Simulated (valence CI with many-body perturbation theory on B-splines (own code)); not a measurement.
**Rf80+: E2, M1 decay**

Method: configuration interaction combined with many-body perturbation theory (CI+MBPT): six valence electrons over a frozen Dirac-Fock core [Ar], a basis of 7 s, 7 p, 8 d, 6 f, 4 g, 1 h functions for each j, with the one-electron correlation potential Σ1 (screened to all orders), the two-electron term Σ2, the three-electron term Σ3, Breit, model QED; selected single and double excitations, second order for the rest, scaled by the run's own slope (own B-spline code, finite nucleus).

The last digits are not significant, and no measured levels were compared; by estimate large intervals hold to a few tenths of a per cent, small ones and those within an open d or f shell to about a per cent. Among the levels kept, up to 400 cm⁻¹ of a level comes from second order outside the variational space, and about a tenth of that is noise between levels of different J, which matters for small intervals. Only levels of the ground parity were solved; by the run's estimate the other parity begins above the list, which can be wrong where configurations are misplaced.

Lines 1 to 24 of 24 in falling wavelength, among levels below 3289.5 × 10³ cm⁻¹, chosen from the decays that carry over 1 % of a level's rate. Wavelengths and rates use the calculated energies. Electric multipoles are in the length gauge with retardation, E1 and E2 with the static RPA response of the core. M1 uses the relativistic operator with retardation. Weak lines are less certain than strong ones. Lines between different terms over intervals too small for the method are left out, as are lines whose strength nearly cancels. The highest levels of a list are the least certain. Branching is blank where the lifetime is uncertain.

Levels are named by their leading jj configuration (3d3/2^4 stands for four electrons in 3d with j = 3/2), which in mixed levels can hold well under half, so a name can repeat and another be missing. Letters in brackets count levels of one name in rising energy.

| λ vac (Å) | Upper | Lower | Type | A (s⁻¹) | Branch % |
| --- | --- | --- | --- | --- | --- |
| 879.3 | (3d3/2^4 3d5/2^2) J=2 | (3d3/2^4 3d5/2^2) J=4 | E2 | 9.74e-02 | 100.0 |
| 422.8 | (3d3/2^3 3d5/2^3) J=0 | (3d3/2^3 3d5/2^3) J=1 [a] | M1 | 1.54e+05 |  |
| 372.1 | (3d3/2^4 3d5/2^2) J=0 | (3d3/2^4 3d5/2^2) J=2 | E2 | 2.82e+01 | 100.0 |
| 256.4 | (3d3/2^3 3d5/2^3) J=4 [b] | (3d3/2^3 3d5/2^3) J=4 [a] | M1 | 7.11e+04 | 2.2 |
| 41.14 | (3d3/2^3 3d5/2^3) J=1 [a] | (3d3/2^4 3d5/2^2) J=0 | M1 | 8.21e+07 | 14.2 |
| 38.03 | (3d3/2^3 3d5/2^3) J=3 [a] | (3d3/2^4 3d5/2^2) J=2 | M1 | 1.32e+08 | 26.6 |
| 37.04 | (3d3/2^3 3d5/2^3) J=1 [a] | (3d3/2^4 3d5/2^2) J=2 | M1 | 4.96e+08 | 85.8 |
| 36.56 | (3d3/2^3 3d5/2^3) J=4 [a] | (3d3/2^4 3d5/2^2) J=4 | M1 | 4.21e+08 | 100.0 |
| 36.45 | (3d3/2^3 3d5/2^3) J=3 [a] | (3d3/2^4 3d5/2^2) J=4 | M1 | 3.64e+08 | 73.4 |
| 36.04 | (3d3/2^3 3d5/2^3) J=1 [b] | (3d3/2^4 3d5/2^2) J=0 | M1 | 1.97e+08 | 94.8 |
| 35.65 | (3d3/2^3 3d5/2^3) J=6 | (3d3/2^4 3d5/2^2) J=4 | E2 | 2.97e+04 | 100.0 |
| 35.50 | (3d3/2^3 3d5/2^3) J=2 [a] | (3d3/2^4 3d5/2^2) J=2 | M1 | 2.55e+08 | 99.9 |
| 35.49 | (3d3/2^3 3d5/2^3) J=5 | (3d3/2^4 3d5/2^2) J=4 | M1 | 8.86e+07 | 99.8 |
| 35.32 | (3d3/2^3 3d5/2^3) J=3 [b] | (3d3/2^4 3d5/2^2) J=2 | M1 | 4.13e+07 | 31.1 |
| 34.06 | (3d3/2^3 3d5/2^3) J=0 | (3d3/2^4 3d5/2^2) J=2 | E2 | 8.28e+05 |  |
| 33.95 | (3d3/2^3 3d5/2^3) J=3 [b] | (3d3/2^4 3d5/2^2) J=4 | M1 | 9.11e+07 | 68.6 |
| 33.21 | (3d3/2^3 3d5/2^3) J=4 [b] | (3d3/2^4 3d5/2^2) J=2 | E2 | 4.12e+04 | 1.2 |
| 32.91 | (3d3/2^3 3d5/2^3) J=3 [c] | (3d3/2^4 3d5/2^2) J=2 | M1 | 5.51e+07 | 58.6 |
| 32.86 | (3d3/2^3 3d5/2^3) J=1 [b] | (3d3/2^4 3d5/2^2) J=2 | M1 | 1.05e+07 | 5.1 |
| 32.80 | (3d3/2^3 3d5/2^3) J=2 [b] | (3d3/2^4 3d5/2^2) J=2 | M1 | 2.73e+07 | 97.5 |
| 32.00 | (3d3/2^3 3d5/2^3) J=4 [b] | (3d3/2^4 3d5/2^2) J=4 | M1 | 2.97e+06 | 90.2 |
| 32.00 | (3d3/2^3 3d5/2^3) J=4 [b] | (3d3/2^4 3d5/2^2) J=4 | E2 | 1.74e+05 | 5.3 |
| 31.72 | (3d3/2^3 3d5/2^3) J=3 [c] | (3d3/2^4 3d5/2^2) J=4 | M1 | 3.87e+07 | 41.2 |
| 31.62 | (3d3/2^3 3d5/2^3) J=2 [b] | (3d3/2^4 3d5/2^2) J=4 | E2 | 3.86e+05 | 1.4 |

Cost: the run behind this took 2.7 min (wall time) on one thread of Intel Xeon at 2.3 GHz. The host was shared with other jobs, which can slow a run.
